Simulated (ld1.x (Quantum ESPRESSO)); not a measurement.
## Pseudopotential generation for H: PAW, PW91, scalar-relativistic.

```
Element                 : H
Generator               : ld1.x (Quantum ESPRESSO) 7.5
Type                    : PAW
Functional              : PW91
Relativity              : scalar-relativistic
Frozen core             : none
Valence charge          : 1
Reference configuration : 1s1
Partial waves           : 1s (bound): rcut 1.20, rcutus 1.45 bohr; 1s channel at 0.1 Ry: rcut 1.20, rcutus 1.45 bohr
Local potential         : all-electron potential smoothed inside 1.15 bohr (lloc = -1)
Core correction         : none
Augmentation charge     : PSQ, inside the norm-conserving radii
```

All-electron outer shells of the reference configuration (PW91, scalar-relativistic, ld1.x):

| shell | level (eV) | outermost node (bohr) | outermost maximum (bohr) |
| --- | --- | --- | --- |
| 1s | -6.55 | – | 1.03 |

Results:

| Item | Value |
| --- | --- |
| Cutoffs needed | 12 Ry and 18 Ry (the cutoffs (Ry, on a coarse ladder) from which the occupation-weighted sum of valence levels, in a spherical-Bessel basis at the reference potential, stays within 10 and 1 mRy of its value at 400 Ry) |
| Ghost test | no extra level below or beside the all-electron valence levels (s, p, d, f tested) (spherical-Bessel basis up to 400 Ry, 20 bohr box) |
| Lowest eigenvalue of the overlap operator | 0.98 (s channel) |
| Density cutoff estimated by the generator | 153 Ry |

Generation and tests took about 0.39 s on one core of a shared server CPU.
